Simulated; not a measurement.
A set of 12 reactions (ligand exchange), with CCSD(T)/CBS values in kJ/mol:

```
                                                                               reaction      ΔE
                                                          `FCCBS` + H₂S → `SBS` + `CCF`   -74.5
     `[SiH3][SiH]1CO[SiH2]1` + `OB1N[SiH2]1` → `[SiH3]OB1N[SiH2]1` + `C1O[SiH2][SiH2]1`   -87.6
        `C=C([SiH3])Br` + `O[Si](F)(Cl)O[SiH3]` → `F[Si](Cl)(O[SiH3])O[SiH3]` + `C=CBr`  -100.6
`BN([SiH2][SiH3])[SiH2]Cl` + `O[SiH](Cl)Cl` → `Cl[SiH2]O[SiH](Cl)Cl` + `BN[SiH2][SiH3]`   -58.8
                       `O[SiH2][SiH](Cl)Cl` + `OC(O)F` → `O[SiH2]OC(O)F` + `Cl[SiH2]Cl`  -121.1
          `[CH3][Al-]1([Cl])[O]C=CC=[O+]1` + NH₃ → `[CH3][Al]([NH2])[Cl]` + `O=C/C=C\O`   169.1
     `O[SiH](F)[SiH2][SiH3]` + `C[O][Zn][OH]` → `C[O][Zn][O][SiH3]` + `O[SiH](F)[SiH3]`   -99.3
                                         `B[SiH2]C[SiH3]` + HI → `[SiH3]C[SiH2]I` + BH₃  -114.5
             `F[CH2][GeH2][GeH3]` + `CO[SiH2]N` → `CO[SiH2][NH][GeH3]` + `F[CH2][GeH3]`    26.2
                                                    `NB(Cl)Cl` + H–F → `FB(Cl)Cl` + NH₃    -4.4
                                               `CB(O)C=O` + H₂Se → `CB(O)[SeH]` + `C=O`   -55.5
                                                  `N[SiH2]N` + `BO` → `BO[SiH2]N` + NH₃   -43.7
```

Isolated molecules relaxed with PBE0-D4/def2-TZVP; ΔE leaves out vibrations. CCSD(T)/CBS adds triple-zeta CCSD(T) − MP2 to the extrapolated MP2 energy (def2 sets, frozen cores). This one scheme is used for every species. DFT in def2-TZVPP. B3LYP here is the variant with VWN-RPA as its local correlation; programs differ in this. def2 core potentials past Kr. For Br, Ge, I, Se outer-core shells are correlated without core-valence functions, which leaves a few kJ/mol of doubt a bond. Scalar relativity is left out up to krypton. One conformer a species, not always the lowest.

Problem. Give the mean, mean absolute and largest difference (level minus CCSD(T)/CBS, kJ/mol) for: PBE-D4, r2SCAN-D4, PBE0-D4, ωB97X-V, B2PLYP, PBE, r2SCAN, PBE0, B3LYP, HF/def2-TZVPP, MP2/def2-TZVPP, SCS-MP2/def2-TZVPP, CCSD/def2-TZVPP, HF/def2-QZVPP. (An estimate is asked.)

Solution. The program gave:
| level | mean | mean absolute | largest |
| --- | --- | --- | --- |
| PBE-D4 | 9.5 | 13.9 | 31.7 |
| r2SCAN-D4 | 1.8 | 4.7 | 9.9 |
| PBE0-D4 | 6.7 | 8.2 | 19.4 |
| ωB97X-V | 0.7 | 2.5 | 7.0 |
| B2PLYP | -3.2 | 4.2 | -8.0 |
| PBE | 7.9 | 14.5 | 29.4 |
| r2SCAN | 1.3 | 5.2 | -10.0 |
| PBE0 | 5.3 | 8.9 | 17.2 |
| B3LYP | -2.0 | 6.0 | -12.1 |
| HF/def2-TZVPP | -12.3 | 16.2 | -37.8 |
| MP2/def2-TZVPP | -3.6 | 4.3 | -8.6 |
| SCS-MP2/def2-TZVPP | -5.7 | 5.7 | -14.8 |
| CCSD/def2-TZVPP | -1.6 | 4.0 | 8.7 |
| HF/def2-QZVPP | -13.2 | 17.6 | -39.8 |

The largest T1 diagnostic in the set is 0.018, for `O=C/C=C\O` (customary mark 0.02).

CCSD(T)/CBS is a level of theory with its own doubt, and the functionals carry their triple-zeta basis error, so these figures describe this set and don't rank the functionals.

Wall times of runs on species here (2 to 15 atoms): PBE-D4/def2-TZVPP single point (46 runs), 0.2 to 12 s each on 2 to 4 threads, plus one NVIDIA H100 GPU for 7 of the runs; r2SCAN-D4/def2-TZVPP single point (46 runs), 0.45 to 18 s each on 2 to 4 threads, plus one NVIDIA H100 GPU for 7 of the runs; wB97X-V/def2-TZVPP single point (46 runs), 0.4 to 17 s each on 2 to 4 threads, plus one NVIDIA H100 GPU for 7 of the runs; MP2/def2-QZVPP single point (32 runs), 2.7 to 44 s each on 2 to 4 threads, plus one NVIDIA H100 GPU for 7 of the runs; PBE0-D4/def2-TZVP relaxation (46 runs), 0.6 s to 7.6 min each on 2 to 4 threads, plus one NVIDIA H100 GPU for 9 of the runs; PBE0-D4/def2-TZVP vibrational analysis (31 runs), 1.2 s to 5 min each on 2 to 4 threads, plus one NVIDIA H100 GPU for 2 of the runs. They ran on various AMD EPYC, Arm Neoverse and Intel Xeon processors (where recorded). Some hosts and some GPUs were shared with other jobs. The program was a development build.
